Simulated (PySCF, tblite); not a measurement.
Isomers of [C7H16P]+ (charge +1). Computed with GFN2-xTB (tblite): harmonic, unscaled wavenumbers at the GFN2-xTB geometry, gas phase. Errors from tens to a few hundred cm⁻¹ against measured bands are possible. Modes of hydrogen on phosphorus can be 10 to 20 % off. One conformer each.

Electronic energies: PBE0/pcSseg-1 single points on the GFN2-xTB geometries (PySCF, gas phase).

```
                  SMILES  electronic energy, lowest = 0 (kcal/mol)
      CC(C)(C)C[PH+]1CC1                                      16.7
    CC(C)[P@@H+](C)C1CC1                                       0.0
C[C@@H]1C[P@H+]1C(C)(C)C                                      12.1
     CC(C)(C)C1C[PH2+]C1                                      13.8
          C=CC[PH2+]CCCC                                      14.6
```

Q: How do GFN2-xTB zero-point energies change the relative energies?

A: 
```json
{"SMILES": "CC(C)[P@@H+](C)C1CC1", "ZPE (kcal/mol)": "131.5", "of it from modes above 1550 cm⁻¹": "68.5", "electronic (kcal/mol)": "0.0", "with ZPE, lowest = 0 (kcal/mol)": "0.0", "lowest mode (cm⁻¹)": "45", "rings": "1"}
{"SMILES": "C[C@@H]1C[P@H+]1C(C)(C)C", "ZPE (kcal/mol)": "131.2", "of it from modes above 1550 cm⁻¹": "68.4", "electronic (kcal/mol)": "12.1", "with ZPE, lowest = 0 (kcal/mol)": "11.8", "lowest mode (cm⁻¹)": "27", "rings": "1"}
{"SMILES": "CC(C)(C)C1C[PH2+]C1", "ZPE (kcal/mol)": "131.9", "of it from modes above 1550 cm⁻¹": "67.5", "electronic (kcal/mol)": "13.8", "with ZPE, lowest = 0 (kcal/mol)": "14.2", "lowest mode (cm⁻¹)": "15", "rings": "1"}
{"SMILES": "C=CC[PH2+]CCCC", "ZPE (kcal/mol)": "130.4", "of it from modes above 1550 cm⁻¹": "69.5", "electronic (kcal/mol)": "14.6", "with ZPE, lowest = 0 (kcal/mol)": "13.6", "lowest mode (cm⁻¹)": "38", "rings": "0"}
{"SMILES": "CC(C)(C)C[PH+]1CC1", "ZPE (kcal/mol)": "131.6", "of it from modes above 1550 cm⁻¹": "68.4", "electronic (kcal/mol)": "16.7", "with ZPE, lowest = 0 (kcal/mol)": "16.8", "lowest mode (cm⁻¹)": "13", "rings": "1"}
```

The zero-point energies span 1.5 kcal/mol, from `C=CC[PH2+]CCCC` to `CC(C)(C)C1C[PH2+]C1`. The lowest isomer stays, but the order above it changes.

Q: And how do the electronic energies of GFN2-xTB itself compare?

A: `CC(C)[P@@H+](C)C1CC1` 0.0; `C[C@@H]1C[P@H+]1C(C)(C)C` 13.6; `CC(C)(C)C1C[PH2+]C1` 7.8; `C=CC[PH2+]CCCC` 15.9; `CC(C)(C)C[PH+]1CC1` 15.2 kcal/mol, lowest = 0. Against the energies above, taken from the same isomer `CC(C)[P@@H+](C)C1CC1`, the largest difference is 6.0 kcal/mol.

Q: What do entropy and thermal enthalpy add at 298.15 K and 1 bar (rigid rotor, harmonic oscillator, one conformer each)?

A: 
```json
{"SMILES": "CC(C)[P@@H+](C)C1CC1", "point group": "C1", "symmetry number": "1", "S (cal/(mol K))": "104.1", "H − H(0) (kcal/mol)": "7.78", "ZPE + H − H(0) − TS (kcal/mol)": "108.2"}
{"SMILES": "C[C@@H]1C[P@H+]1C(C)(C)C", "point group": "C1", "symmetry number": "1", "S (cal/(mol K))": "104.6", "H − H(0) (kcal/mol)": "7.91", "ZPE + H − H(0) − TS (kcal/mol)": "108.0"}
{"SMILES": "C=CC[PH2+]CCCC", "point group": "C1", "symmetry number": "1", "S (cal/(mol K))": "107.7", "H − H(0) (kcal/mol)": "7.87", "ZPE + H − H(0) − TS (kcal/mol)": "106.2"}
```

Not tabulated: `CC(C)(C)C1C[PH2+]C1` (lowest mode only 15 cm⁻¹); `CC(C)(C)C[PH+]1CC1` (lowest mode only 13 cm⁻¹).

Time and hardware: 5 of the runs behind this (PBE0/pcSseg-1 NMR shielding; inputs of 24 atoms) took 51 s to 2.7 min of wall time each (median 2.1 min), on one thread (processor not recorded).
